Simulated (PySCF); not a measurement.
Job file and geometry (Å, from GFN2-xTB) of an NMR shielding run on `C=C[C@@H]1C[P@+]1(CO)[B-](F)(F)F`, C₅H₉BF₃OP, PySCF, GIAO PBE0/pcSseg-1 NMR shielding, non-relativistic, gas phase; density fitting, a coarse starting grid and PySCF grid level 2 are the driver's defaults:

```
$ OMP_NUM_THREADS=1 python probes_run.py task.json out

{"job": {"kind": "nmr", "xc": "PBE0", "basis": "pcSseg-1"}, "charge": 0, "multiplicity": 1}
C     -2.690422    -0.333646    -1.043480
C     -2.154501    -1.240749    -0.241206
C     -0.869221    -1.077474     0.455000
C     -0.467596     0.260755     1.022171
P      0.518419    -0.199740    -0.449233
C      2.111851    -0.759512     0.390504
O      2.542264     0.165442     1.345355
B      0.841744     1.706553    -1.609602
F      1.998332     2.035110    -1.005207
F     -0.221577     2.434709    -1.272194
F      0.936626     1.342314    -2.883330
H     -3.641167    -0.492180    -1.520424
H     -2.191890     0.598119    -1.261441
H     -2.661111    -2.178865    -0.058718
H     -0.542032    -1.948084     1.013733
H     -1.171105     1.073885     0.897621
H      0.058424     0.265644     1.969225
H      2.866370    -0.925019    -0.389979
H      1.935364    -1.701700     0.916529
H      2.796080     0.985116     0.902247
```

Question: Write the output of this run.

Answer: 
```
coarse grid: 18064 points
cycle   1  E = -935.9422680260  dE =  1.506e+00  |g| = 9.809e-01  |ddm| = 4.048e+00
cycle   2  E = -935.7797735405  dE =  1.625e-01  |g| = 1.403e+00  |ddm| = 1.549e+00
cycle   3  E = -936.1049146466  dE = -3.251e-01  |g| = 9.617e-02  |ddm| = 1.027e+00
cycle   4  E = -936.1066822490  dE = -1.768e-03  |g| = 4.812e-02  |ddm| = 1.466e-01
cycle   5  E = -936.1071192144  dE = -4.370e-04  |g| = 1.091e-02  |ddm| = 4.381e-02
cycle   6  E = -936.1071400296  dE = -2.082e-05  |g| = 4.020e-03  |ddm| = 1.221e-02
cycle   7  E = -936.1071434330  dE = -3.403e-06  |g| = 1.206e-03  |ddm| = 4.185e-03
final grid: 173544 points
cycle   8  E = -936.1947499245  dE = -8.382e-05  |g| = 1.105e-02  |ddm| = 3.521e-02
cycle   9  E = -936.1947305181  dE =  1.941e-05  |g| = 1.467e-02  |ddm| = 1.891e-02
cycle  10  E = -936.1947754120  dE = -4.489e-05  |g| = 1.248e-03  |ddm| = 1.189e-02
cycle  11  E = -936.1947757530  dE = -3.410e-07  |g| = 3.710e-04  |ddm| = 1.659e-03
cycle  12  E = -936.1947757803  dE = -2.730e-08  |g| = 1.705e-04  |ddm| = 4.351e-04
cycle  13  E = -936.1947757872  dE = -6.831e-09  |g| = 4.318e-05  |ddm| = 1.700e-04
cycle  14  E = -936.1947757876  dE = -4.513e-10  |g| = 1.091e-05  |ddm| = 5.236e-05
converged SCF energy = -936.1947757876

GIAO shielding tensors (ppm)
atom      isotropic    diamagn.    paramagn.     s11        s22        s33       span
  0 C       60.982     258.391    -197.409    -57.187     68.471    171.661    228.848
  1 C       42.908     252.956    -210.048    -74.702     46.097    157.330    232.032
  2 C      141.917     261.787    -119.871     98.607    151.857    175.286     76.679
  3 C      160.917     258.405     -97.488    132.339    164.821    185.592     53.253
  4 P      505.469     973.468    -467.999    259.254    355.600    901.553    642.299
  5 C      121.150     251.258    -130.108     91.267    121.662    150.521     59.254
  6 O      299.930     390.801     -90.871    252.337    309.980    337.473     85.136
  7 B       96.257     189.820     -93.564     87.058     97.675    104.038     16.979
  8 F      283.714     470.268    -186.554    196.894    282.409    371.839    174.945
  9 F      290.599     470.219    -179.620    214.307    295.134    362.355    148.048
 10 F      290.380     466.199    -175.819    202.369    306.827    361.945    159.576
 11 H       26.155      28.023      -1.868     24.096     25.087     29.281      5.185
 12 H       26.415      34.162      -7.747     22.600     24.533     32.112      9.512
 13 H       24.886      29.472      -4.586     23.000     24.475     27.183      4.183
 14 H       29.148      34.527      -5.378     22.594     27.860     36.990     14.396
 15 H       29.957      34.311      -4.354     25.506     27.457     36.908     11.402
 16 H       29.165      33.382      -4.217     23.915     26.200     37.379     13.464
 17 H       27.204      30.990      -3.786     22.283     27.054     32.276      9.994
 18 H       28.601      31.469      -2.869     22.452     29.069     34.280     11.828
 19 H       30.388      32.639      -2.251     20.775     29.236     41.154     20.380
```

Size and cost of the density-fitted run: 239 basis functions, 41 s wall time on 1 thread of an Intel Xeon 6975P-C, shared host; peak memory 1.1 GiB.
